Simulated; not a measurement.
Charge is removed step by step from the 6d up level of Sg5+, starting from [Rn] 5f14 6d(up 1, down 0). Method: scalar-relativistic Kohn-Sham, PBEsol, spin-polarised, spherical densities, finite nucleus; Fermi nuclear charge, rms radius 5.97 fm (estimated from 0.836 A^(1/3) + 0.57 fm); computed with a radial shooting solver on a logarithmic mesh with Libxc functionals. At the starting occupation the eigenvalue is -52.482 eV. Estimate the energy to remove one whole electron from this level, the eigenvalue at the end, and how far E(n) bends from a straight line.

Answer. Delta-SCF 58.417 eV; final eigenvalue -64.479 eV; the deviation from the straight line is -1.499 eV at 0.5 electron removed, the largest on the grid computed. Slater's transition state (half an electron removed) gives 58.429 eV. Integrating minus the eigenvalue over the occupation (Janak's theorem) gives 58.447 eV. In this scalar-relativistic scheme the density is built from large components alone, so the theorem holds only approximately. The mean slope of the eigenvalue, de/dn, is 12.0 eV per electron. Ionisation energy of Sg5+ in the NIST Atomic Spectra Database: 59.3 eV (semi-empirical).

Beside tabulated values, note that scalar-relativistic runs lack spin-orbit coupling.

Time and hardware: 11 timed runs behind this needed 0.45 to 0.46 s of wall time each (median 0.45 s), on one thread (processor not recorded).
